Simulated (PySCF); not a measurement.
**Zero-point energy and free energy from harmonic frequencies**

System: beryllium dihydroxide, Be(OH)2, singlet, at the geometry optimised at the base level. That geometry is fully linear (H–O–Be–O–H), as a basis without polarisation functions favours; better levels bend the molecule at the oxygens, which changes its low frequencies and entropy. Level: HF/6-31G, frequencies (PySCF). Sums are taken with unrounded values, so a last digit can differ.

Electronic energy -165.603730 Eh; harmonic frequencies (cm⁻¹, unscaled): 257, 257, 262, 262, 426, 426, 802, 1694, 4359, 4361. At 298.15 K and 1 atm the ideal-gas enthalpy is -165.568022 Eh and the entropy 59.95 cal/(mol K).

Task: Work out the zero-point energy, the thermal part of the enthalpy and the Gibbs energy.

Result: The frequencies add up to 13108 cm⁻¹; half of that over 219474.6 cm⁻¹/Eh is 0.02986 Eh = 18.74 kcal/mol (the program: 18.74). H - E - ZPE = 3.67 kcal/mol comes from translation, rotation, pV and thermally filled vibrations (RT = 0.592 kcal/mol). TS = 298.15 × 59.95/1000 = 17.87 kcal/mol = 0.02848 Eh, so G = H - TS = -165.59651 Eh.
